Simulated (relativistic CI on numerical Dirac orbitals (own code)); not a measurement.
# Radial parameters of At⁷⁶⁺

Calculated at this level of theory: Dirac-Coulomb-Breit CI, KLI orbitals optimised for each configuration, QED by a radiative potential, unscaled Slater integrals (own radial code, finite nucleus).

Slater integrals F^k, G^k are unscaled and averaged over j, outside the closed core 1s2; ζ comes from projecting the Hamiltonian with its Breit term on Σ l·s of the shell.

- 2s2 2p5: ζ(2p) = 1.4319e+07 cm⁻¹; <r>(2p) = 0.05673, <r^2>(2p) = 0.003955 (bohr units).
- 2s2 2p4 3s: F^2(2p,2p) = 1.6419e+06, ζ(2p) = 1.4462e+07, G^1(2p,3s) = 182010 cm⁻¹; <r>(2p) = 0.05647, <r^2>(2p) = 0.003919, <r>(3s) = 0.1494, <r^2>(3s) = 0.02563 (bohr units).
- 2s2 2p4 3p: F^2(2p,2p) = 1.6411e+06, ζ(2p) = 1.4461e+07, F^2(2p,3p) = 473100, G^0(2p,3p) = 194190, G^2(2p,3p) = 208160, ζ(3p) = 4.0737e+06 cm⁻¹; <r>(2p) = 0.0565, <r^2>(2p) = 0.003923, <r>(3p) = 0.1475, <r^2>(3p) = 0.02531 (bohr units).

Averages of the first 10 configurations, taken without configuration mixing, which lowers the lowest level and can move excited configurations by several eV; other configurations of the list can lie among them:

```
Configuration  Parity  States  Average energy above the lowest level (eV)
      2s2 2p5     odd       6                                       889.3
       2s 2p6    even       2                                      3266.7
   2s2 2p4 3s    even      30                                     12992.9
       2p6 3s    even       2                                     17745.1
   2s2 2p4 3p     odd      90                                     13671.6
       2p6 3p     odd       6                                     18408.5
   2s2 2p4 3d    even     150                                     14202.7
       2p6 3d    even      10                                     18939.8
    2s 2p5 3s     odd      24                                     15331.8
    2s 2p5 3p    even      72                                     16002.8
```

Time and hardware: the calculation behind this needed 0.67 s on one thread (processor not recorded).
